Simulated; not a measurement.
Consider the formal exchange of groups at a Zr–N bond: `C[O][Zr]([Cl])([Cl])[NH]C(C)(C)C` + CH₄ → `C[O][Zr]([CH3])([Cl])[Cl]` + `CC(C)(C)N`.

Isolated molecules relaxed with PBE0-D4/def2-TZVP; ΔE leaves out vibrations. CBS: MP2 limit from def2 TZ/QZ plus the TZ coupled-cluster correction, frozen cores. This one scheme is used for every species. def2 core potentials past Kr. For Zr outer-core shells are correlated without core-valence functions, which leaves a few kJ/mol of doubt a bond. Each species was taken in one conformer, which may not be the lowest.

```tsv
level	ΔE (kcal/mol)
SCS-MP2/def2-TZVPP	31.6
HF/def2-QZVPP	25.9
```

Q: What does CCSD(T)/CBS give? (Best estimate.)

A: Computed: +29.9 kcal/mol. The listed levels differ from it by 1.7, -4.0 kcal/mol.

Largest T1 diagnostic among the species: 0.015.

The D4 term adds +3.7 kcal/mol with B3LYP and +2.3 kcal/mol with PBE0; it sums over pairs of atoms, weighted by their polarisabilities, and B3LYP, whose exchange is more repulsive, gets the larger term. At CCSD(T), def2-SVP lies +5.9 kcal/mol from the extrapolated value and def2-TZVPP +1.3 kcal/mol. From r2SCAN to r2SCAN0 (25 % exact exchange), in def2-TZVPP and without D4, ΔE moves by −0.7 kcal/mol.

B3LYP here is the variant with VWN-RPA as its local correlation; programs differ in this.

CCSD(T)/CBS has its own doubt, a few kJ/mol and more with outer-core shells, so smaller differences from it don't rank the levels.

Wall-clock times of runs on species here (5 to 23 atoms): CCSD(T)/def2-SVP single point (4 runs), 0.2 to 10 s each on 2 to 4 threads, plus one NVIDIA H100 GPU for 2 of the runs; PBE0-D4/def2-TZVP vibrational analysis (3 runs), 1.7 s to 5.1 min each on 2 to 4 threads, plus one NVIDIA H100 GPU for one of the runs. The processor was AMD EPYC 7R13 (where recorded). Some hosts and some GPUs were shared, and the program was a development build.
